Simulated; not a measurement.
Mean bond length (Å) of eight silicon and germanium compounds: PBE-D3(BJ) beside B3LYP-D3(BJ), computed with an electronic-structure code for isolated molecules in the bases named; differences from unrounded values. The eight are the first of their class met in an unordered collection, after screening for sound electronic states; none was chosen by its value. Each level has its own optimised geometry.

| molecule | basis | B3LYP-D3(BJ) |
|---|---|---|
| B(OH)(OMe)(SiH3) (CH₇BO₂Si), SMILES COB(O)[SiH3] | def2-SVP | 1.358 |
| C₂H₅FN₂Si, SMILES N[Si@H]1[C@@H](F)N=C1 | def2-SVP | 1.403 |
| CH8GeSi, SMILES [GeH3][SiH2]C | def2-SVP | 1.521 |
| C2H5FO2Si, SMILES O=CC[Si@H](O)F | def2-SVP | 1.366 |
| C3H5FSi, SMILES FC=C=C[SiH3] | def2-SVP | 1.391 |
| CH6O3Si, SMILES O[Si](C)(O)O | def2-SVP | 1.305 |
| CH₁₀FNSi₃, SMILES [SiH3]C[Si@@H]([SiH2]N)F | def2-SVP | 1.514 |
| C₂H₄FNOSi, SMILES O=C=N[SiH2]CF | def2-SVP | 1.396 |

Q: Estimate the PBE-D3(BJ) values and say how PBE-D3(BJ) differs from B3LYP-D3(BJ) over the set. (The exact figures need the calculation; the answer reports its results.)

A: 
| molecule | PBE-D3(BJ) | difference |
|---|---|---|
| B(OH)(OMe)(SiH3) (CH₇BO₂Si), SMILES COB(O)[SiH3] | 1.367 | 0.009 |
| C₂H₅FN₂Si, SMILES N[Si@H]1[C@@H](F)N=C1 | 1.412 | 0.009 |
| CH8GeSi, SMILES [GeH3][SiH2]C | 1.529 | 0.008 |
| C2H5FO2Si, SMILES O=CC[Si@H](O)F | 1.376 | 0.010 |
| C3H5FSi, SMILES FC=C=C[SiH3] | 1.401 | 0.009 |
| CH6O3Si, SMILES O[Si](C)(O)O | 1.314 | 0.010 |
| CH₁₀FNSi₃, SMILES [SiH3]C[Si@@H]([SiH2]N)F | 1.524 | 0.010 |
| C₂H₄FNOSi, SMILES O=C=N[SiH2]CF | 1.405 | 0.009 |
PBE-D3(BJ) lies below B3LYP-D3(BJ) in 0 and above it in 8 of the eight; the mean signed difference is 0.009 and the largest 0.010 Å.
